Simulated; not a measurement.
Job for the program: R-CCSD(T)/cc-pVTZ on BH5O (SMILES B.O), atoms moved off the minimum.

Input:
```yaml
crystal:
  periodic: [false, false, false]
  atoms:
    - {symbol: B, position_ang: [0.90501299, 0.10400646, 0.41242157]}
    - {symbol: H, position_ang: [1.23067186, -1.07270740, 0.33967817]}
    - {symbol: H, position_ang: [1.36801257, 0.80147121, -0.42837703]}
    - {symbol: H, position_ang: [0.64107019, 0.59084456, 1.48373222]}
    - {symbol: O, position_ang: [-0.71384610, -0.10574482, -0.27533179]}
    - {symbol: H, position_ang: [-0.69682973, -0.49867057, -1.11209996]}
    - {symbol: H, position_ang: [-1.14771109, 0.74638409, -0.31247997]}
basis:
  gaussian:
    orbitals: cc-pVTZ
magnetization: {spin_polarized: false}
correlation: {method: ccsd_t, electrons: outside_noble_gas}
scf: {lower_state_search: off}
output: {forces: true}
```

Program output:

```
WARN dft: RAYON_NUM_THREADS=1 ignored (pool sized by the plan → 1); use --threads N
Functional definition: HF
these checks for a lower state are left out or cut short: starts, cluster_reference, orbital_swaps, neighbouring_geometries, increment
integrals: 0.23 GiB planned
737 factors; integrals over basis functions are off by at most 1.0e-3 eV
mean field: 0.22 GiB planned
mean field evaluation 1: about -2786.6063 eV, gradient 2.8e1 eV
mean field evaluation 2: about -2786.6092 eV, gradient 2.8e1 eV
mean field evaluation 4: about -2788.2543 eV, gradient 2.9e0 eV
mean field evaluation 8: about -2788.2778 eV, gradient 9.0e-5 eV
mean field -2788.27783801 eV, -102.4673205841 hartree, gradient 1.1e-6 eV, S^2 0.000000; 0 other end points of the search recorded, 0 dependent functions left out
2 core orbitals not correlated
reference -2788.27783801 eV, -102.4673205841 hartree; 7, 7 occupied and 121, 121 virtual orbitals, 737 factors
densities: 1.04 GiB planned
second order -10.56711972 eV of doubles, -0.00000000 eV of singles
coupled cluster: 0.64 GiB planned
cycle   1  -10.94690425 eV  change   -3.8e-1 eV  update   6.0e-2
cycle   2  -11.21442527 eV  change   -2.7e-1 eV  update   1.7e-2
cycle   3  -11.25015458 eV  change   -3.6e-2 eV  update   6.7e-3
cycle   4  -11.24641732 eV  change    3.7e-3 eV  update   1.4e-3
cycle   5  -11.24699937 eV  change   -5.8e-4 eV  update   5.8e-4
cycle   6  -11.24698968 eV  change    9.7e-6 eV  update   1.7e-4
cycle   7  -11.24693321 eV  change    5.6e-5 eV  update   5.9e-5
cycle   8  -11.24694500 eV  change   -1.2e-5 eV  update   2.2e-5
cycle   9  -11.24694335 eV  change    1.6e-6 eV  update   6.6e-6
perturbative correction -0.32956459 eV, -0.0121112754 hartree
the calculation of the forces begins
Total energy: -2799.85434595 eV, -102.8927494043 hartree
Atom 0 at     0.905013     0.104006     0.412422 Å, force    -0.536580    -0.847461    -0.369484 eV/Å
Atom 1 at     1.230672    -1.072707     0.339678 Å, force     0.108283     0.489483     0.307181 eV/Å
Atom 2 at     1.368013     0.801471    -0.428377 Å, force     0.391024     0.351693    -0.075996 eV/Å
Atom 3 at     0.641070     0.590845     1.483732 Å, force     0.098693    -0.127524    -0.137289 eV/Å
Atom 4 at    -0.713846    -0.105745    -0.275332 Å, force    -0.005059     0.665946     2.623895 eV/Å
Atom 5 at    -0.696830    -0.498671    -1.112100 Å, force     0.077290    -0.683485    -2.045300 eV/Å
Atom 6 at    -1.147711     0.746384    -0.312480 Å, force    -0.133651     0.151348    -0.303007 eV/Å
Dipole moment:    -0.672287     0.105965    -0.517861 e Å
Checks for a lower state left out: starts, cluster_reference, orbital_swaps, neighbouring_geometries, increment
```

The run converged.

Cost: around 50 core-seconds (rough).
